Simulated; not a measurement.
The francium ion Fr2+, configuration [Hg] 6p5.

Method: scalar-relativistic Kohn-Sham, SCAN, spin-polarised, spherical densities, finite nucleus; open shells are filled with parallel spins first (spin-orbit coupling, left out, can overturn this in heavy ions); meta-GGA in the generalised Kohn-Sham scheme; Fermi nuclear charge, rms radius 5.6951 fm; computed with a radial shooting solver on a logarithmic mesh with Libxc functionals.

Energy parts (hartree):
part                       energy
total                 -24251.1760
kinetic                27898.1816
electron-nucleus      -60844.9568
Hartree                 9124.5377
exchange-correlation    -428.9384

Orbitals (lengths in bohr, moments of r in powers of bohr; r(90%) holds 90 % of the orbital's charge):
orbital  occ.  eigenvalue (hartree)      <r^2>  r(90%)
1s up       1             -3727.857  0.0003057  0.0273
1s down     1             -3727.856  0.0003057  0.0273
2s up       1             -683.7090   0.004596  0.0969
2s down     1             -683.7084   0.004596  0.0969
2p up       3             -578.0991   0.004005  0.0934
2p down     3             -578.0981   0.004005  0.0934
3s up       1             -169.6503    0.02944   0.235
3s down     1             -169.6495    0.02944   0.235
3p up       3             -139.7413    0.03100   0.244
3p down     3             -139.7404    0.03100   0.244
3d up       5             -111.4250    0.02578   0.230
3d down     5             -111.4240    0.02578   0.230
4s up       1             -41.77791     0.1381   0.500
4s down     1             -41.77687     0.1381   0.500
4p up       3             -31.94704     0.1594   0.542
4p down     3             -31.94613     0.1594   0.542
4d up       5             -21.23719     0.1763   0.580
4d down     5             -21.23588     0.1763   0.580
4f up       7              -9.65686     0.1864   0.622
4f down     7              -9.65500     0.1864   0.622
5s up       1              -8.86877     0.6306    1.06
5s down     1              -8.86804     0.6311    1.06
5p up       3              -5.97186     0.8065    1.21
5p down     3              -5.97231     0.8061    1.21
5d up       5              -2.74710      1.220    1.52
5d down     5              -2.74359      1.212    1.52
6s up       1              -1.65333      3.426    2.50
6s down     1              -1.61401      3.403    2.50
6p up       3              -1.01760      5.111    3.07
6p down     2              -0.97963      5.176    3.10

The highest occupied level is 6p down at -26.657 eV. The electron density at the nucleus is 4.457e+06 e/bohr^3 (large components only). Summed over all electrons, <r^2> = 56.91 bohr^2, which gives a Langevin (diamagnetic) susceptibility term of -45.1 x 10^-6 cm^3/mol. For comparison, the ionisation energy in NIST's Atomic Spectra Database is 34 eV (semi-empirical). In exact Kohn-Sham theory the highest level is minus the ionisation energy, but local and semilocal functionals leave it too shallow, through self-interaction and a potential that decays too fast; potentials with the right tail come closer. The density falls to 0.001 e/bohr^3 at r = 3.95 bohr. Spin moment in Bohr magnetons: 1.

Run time: the run behind this needed 0.4 s of wall time on one thread (processor not recorded).
